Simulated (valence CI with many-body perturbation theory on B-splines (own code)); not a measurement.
**E1 transitions of Sg42+**

Computed by relativistic CI+MBPT: four valence electrons over a frozen Dirac-Fock core [Kr] 4d10 4f14, a basis of 11 s, 11 p, 10 d, 8 f, 5 g, 2 h functions for each j, with the one-electron correlation potential Σ1, the two-electron term Σ2, the three-electron term Σ3, Breit, model QED; selected CI, second order for the rest, scaled by the run's own slope (own B-spline code, finite nucleus).

No measured spectrum was set against this ion. As an estimate, large intervals hold to a few tenths of a per cent, small ones and those within an open d or f shell to about a per cent. The list stops below the first excitations out of the core. The start configuration was taken from a lighter ion of the sequence.

Lines 1 to 5 of 5 in falling wavelength, among levels below 2574800 cm⁻¹, chosen from the strongest by gf and those to the six lowest levels. Wavelengths and rates use the calculated energies. Electric multipoles are in the length gauge, E1 and E2 with the static RPA response of the core. Weak lines are less certain than strong ones. Lines between different terms over intervals too small for the method are left out, as are lines whose strength nearly cancels.

Levels are named by their leading jj configuration (3d3/2^4 stands for four electrons in 3d with j = 3/2), which in mixed levels can hold well under half, so a name can repeat and another be missing.

```csv
λ vac (Å),Upper,Lower,A (s⁻¹),S (a.u.) with core polarisation,S without
130.8,(5s 5p1/2^2 5p3/2) J=2,(5s^2 5p1/2 5p3/2) J=2,1.90e+10,1.05e-01,1.23e-01
126.5,(5s 5p1/2^2 5p3/2) J=2,(5s^2 5p1/2 5p3/2) J=1,2.06e+10,1.03e-01,1.20e-01
117.3,(5s 5p1/2^2 5p3/2) J=1,(5s^2 5p1/2 5p3/2) J=2,5.65e+10,1.35e-01,1.57e-01
113.8,(5s 5p1/2^2 5p3/2) J=1,(5s^2 5p1/2 5p3/2) J=1,1.55e+10,3.37e-02,3.90e-02
42.69,(5s 5p1/2^2 5p3/2) J=1,(5s^2 5p1/2^2) J=0,1.49e+12,1.71e-01,1.97e-01
```

Run time: the run behind this took 1.8 min (wall time) on one thread of Arm Neoverse V1. The host was shared, so the time is rough.
